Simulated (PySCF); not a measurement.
Gas-phase equilibrium of 1 mol NF3, 0.15 mol H2O at 1600 K and 10.0 bar, among 26 species (NH, O2, F2, N2, O, NO, F, HO2, HOF, H2O, H, FO, H2O2, O3, HF, H2, N2H2, NH2OH, N, N2O, NH3, F2O, NO2, NF3, NH2, OH). Only gases are allowed; each row takes one source of thermochemistry for all species, and Cantera finds the minimum.

Method: PySCF energies plus ideal-gas RRHO corrections (1 bar). The comparison is the NASA 1993 polynomial table, which mixes measured and estimated data. After a fit of one offset per element over all species, the range-separated, M06-2X, PBE0/def2-QZVP and CCSD(T)/def2-TZVPP enthalpies, where run, lie to one side of the table for NF3 (-20 kJ/mol): a fault of the table's entry, another state or a shared error of the levels is possible; this was not checked at source. † marks an energy on the PBE0/def2-TZVP geometry and frequencies; other levels use their own. MP2 freezes the core. 6-31G* has spherical d functions here. Open shells (unrestricted) among the columns below: O2 (multiplicity 3), NO (multiplicity 2, electronic degeneracy 4), F (multiplicity 2, electronic degeneracy 6); the rest are closed-shell singlets. Spin-orbit splitting is ignored; it lowers the true energy and changes the entropy of NO, F. B3LYP is the form with VWN-RPA correlation. MP2 isn't extrapolated to the basis-set limit. The harmonic model lacks anharmonicity and excited electronic states, which grow with temperature; levels with a mode under 35 cm⁻¹ are left out.

Molecules larger than those listed are left out. Also missing: (HF)n, which can matter at low temperature or high pressure. Table species left out: FO2, HNO, HNO2, HNO3, H2F2, H3F3, H4F4, NF, NF2, NO3, N2H4.

With table thermochemistry: F 0.54, F2 0.17, N2 0.16, HF 0.098, O2 0.024, NF3 0.00038, NO 0.00030.

Task: How far does the composition move with the other sources (B3LYP/6-31G*, B3LYP/def2-TZVP†, M06-2X/def2-TZVP†, MP2/def2-SVP†, MP2/def2-TZVPP†, ωB97X-V/def2-TZVP†)?

Result: 
```tsv
thermochemistry	x F	x F2	x N2	x HF	x O2	x NF3	x NO
table	0.54	0.17	0.16	0.098	0.024	0.00038	0.00030
B3LYP/6-31G*	0.46	0.23	0.17	0.10	0.026	0.0062	0.00042
B3LYP/def2-TZVP†	0.64	0.094	0.15	0.092	0.023	0.00055	0.00033
M06-2X/def2-TZVP†	0.70	0.044	0.15	0.088	0.022	0.00059	0.00021
MP2/def2-SVP†	0.72	0.030	0.14	0.086	0.022	7.8e-6	0.00011
MP2/def2-TZVPP†	0.55	0.17	0.16	0.098	0.024	0.00052	0.00013
ωB97X-V/def2-TZVP†	0.61	0.12	0.16	0.094	0.023	0.0031	0.00034
```
The most sensitive of these is NF3: it spans a factor of 10^2.9 over these rows; at this temperature one factor of ten is RT ln 10 = 31 kJ/mol.
